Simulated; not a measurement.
A run for the program: R-CCSD(T)/cc-pV(T+d)Z on AlH6N (SMILES N.[AlH3]), atoms moved off the minimum. Files ending in .json are basis or fitting sets from the Basis Set Exchange.

Input:
```yaml
crystal:
  periodic: [false, false, false]
  atoms:
    - {symbol: Al, position_ang: [-0.61124217, -0.11042544, 0.44641783]}
    - {symbol: H, position_ang: [0.04511420, -0.81074959, 1.73592896]}
    - {symbol: H, position_ang: [-1.11250822, 1.39348065, 0.66135658]}
    - {symbol: H, position_ang: [-1.53796633, -1.03469003, -0.48695780]}
    - {symbol: N, position_ang: [0.98863909, 0.13581908, -0.75832112]}
    - {symbol: H, position_ang: [0.76378040, 0.62359780, -1.60835685]}
    - {symbol: H, position_ang: [1.41243133, -0.74281888, -1.01022778]}
    - {symbol: H, position_ang: [1.69302823, 0.72979854, -0.29278654]}
basis:
  gaussian:
    orbitals: cc-pV_T+d_Z.json
magnetization: {spin_polarized: false}
correlation: {method: ccsd_t, electrons: outside_noble_gas}
scf: {lower_state_search: off}
output: {forces: true}
```

It printed:

```
WARN dft: RAYON_NUM_THREADS=1 ignored (pool sized by the plan → 1); use --threads N
Functional definition: HF
these checks for a lower state are left out or cut short: starts, cluster_reference, orbital_swaps, neighbouring_geometries, increment
integrals: 0.37 GiB planned
859 factors; integrals over basis functions are off by at most 8.4e-4 eV
mean field: 0.29 GiB planned
mean field evaluation 1: about -8159.2060 eV, gradient 2.6e1 eV
mean field evaluation 2: about -8159.2109 eV, gradient 2.6e1 eV
mean field evaluation 4: about -8160.8519 eV, gradient 2.6e0 eV
mean field evaluation 8: about -8160.8752 eV, gradient 3.5e-5 eV
mean field -8160.87517329 eV, -299.9066309784 hartree, gradient 1.8e-6 eV, S^2 0.000000; 0 other end points of the search recorded, 0 dependent functions left out
6 core orbitals not correlated
reference -8160.87517329 eV, -299.9066309784 hartree; 7, 7 occupied and 140, 140 virtual orbitals, 859 factors
densities: 1.65 GiB planned
second order -9.11022034 eV of doubles, -0.00000000 eV of singles
coupled cluster: 0.95 GiB planned
cycle   1  -9.73331185 eV  change   -6.2e-1 eV  update   6.3e-2
cycle   2  -10.04258053 eV  change   -3.1e-1 eV  update   2.0e-2
cycle   3  -10.06107446 eV  change   -1.8e-2 eV  update   5.5e-3
cycle   4  -10.06044361 eV  change    6.3e-4 eV  update   1.7e-3
cycle   5  -10.06061835 eV  change   -1.7e-4 eV  update   4.6e-4
cycle   6  -10.06049919 eV  change    1.2e-4 eV  update   1.4e-4
cycle   7  -10.06046311 eV  change    3.6e-5 eV  update   3.9e-5
cycle   8  -10.06046587 eV  change   -2.8e-6 eV  update   1.3e-5
cycle   9  -10.06046336 eV  change    2.5e-6 eV  update   3.4e-6
perturbative correction -0.27518560 eV, -0.0101128842 hartree
the calculation of the forces begins
Total energy: -8171.21082224 eV, -300.2864590718 hartree
Atom 0 at    -0.611242    -0.110425     0.446418 Å, force    -0.565434    -0.189632     0.339935 eV/Å
Atom 1 at     0.045114    -0.810750     1.735929 Å, force     0.076028     0.023936    -0.138025 eV/Å
Atom 2 at    -1.112508     1.393481     0.661357 Å, force     0.101585     0.054930    -0.080569 eV/Å
Atom 3 at    -1.537966    -1.034690    -0.486958 Å, force     0.102978     0.030221     0.002089 eV/Å
Atom 4 at     0.988639     0.135819    -0.758321 Å, force     0.585068     0.805876     0.604774 eV/Å
Atom 5 at     0.763780     0.623598    -1.608357 Å, force    -0.240277     0.101048    -0.460408 eV/Å
Atom 6 at     1.412431    -0.742819    -1.010228 Å, force     0.251074    -0.241380    -0.041067 eV/Å
Atom 7 at     1.693028     0.729799    -0.292787 Å, force    -0.311022    -0.585000    -0.226729 eV/Å
Dipole moment:     0.980154     0.166210    -0.722541 e Å
Checks for a lower state left out: starts, cluster_reference, orbital_swaps, neighbouring_geometries, increment
```

The run converged.

Cost: very roughly 100 core-seconds.
